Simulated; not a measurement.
Input (B3LYP-D3(BJ)/def2-TZVP):

Input:
```yaml
crystal:
  periodic: [false, false, false]
  atoms:
    - {symbol: C, position_ang: [0.65988405, 0.10845178, -0.18978942]}
    - {symbol: C, position_ang: [-0.62921347, -0.10357661, 0.16420096]}
    - {symbol: O, position_ang: [-1.69837300, 0.21082036, -0.43009332]}
    - {symbol: H, position_ang: [0.92583851, 0.61663375, -1.10708413]}
    - {symbol: H, position_ang: [1.47995571, -0.22457386, 0.43518434]}
    - {symbol: H, position_ang: [-0.73951159, -0.65268655, 1.15778210]}
basis:
  gaussian:
    orbitals: def2-TZVP
hamiltonian:
  xc: b3lyp
  dispersion: d3bj
total_charge: -1
relax: {f_tol: 0.002, max_steps: 150}
```

End of the output:

```
integrals: 0.02 GiB planned
643 factors; their error is unknown
mean field: 0.28 GiB planned
mean field evaluation 64: about -4171.5062 eV, gradient 3.2e-2 eV
mean field -4171.50258465 eV, -153.2998924399 hartree, gradient 9.0e-6 eV, S^2 0.000000; 1 other end points of the search recorded, 0 dependent functions left out
the calculation of the forces begins
reference -4171.50278392 eV, -153.2998997629 hartree; 12, 12 occupied and 99, 99 virtual orbitals, 643 factors
Total energy: -4171.62792913 eV, -153.3044987645 hartree
Atom 0 at     0.674759     0.110968    -0.194102 Å, force     0.000592    -0.000142     0.000318 eV/Å
Atom 1 at    -0.639635    -0.103735     0.164684 Å, force    -0.001347     0.000221    -0.000514 eV/Å
Atom 2 at    -1.714476     0.205747    -0.422415 Å, force     0.000938    -0.000283     0.000556 eV/Å
Atom 3 at     0.932790     0.622962    -1.117399 Å, force     0.000206     0.000155    -0.000278 eV/Å
Atom 4 at     1.477574    -0.233336     0.449819 Å, force    -0.000144     0.000163    -0.000317 eV/Å
Atom 5 at    -0.732432    -0.647537     1.149613 Å, force    -0.000244    -0.000114     0.000234 eV/Å
Dipole moment:     0.220498    -0.086387     0.162014 e Å
```

It need not be the lowest isomer of its formula. Whether it binds its extra electron was not tested at this geometry.
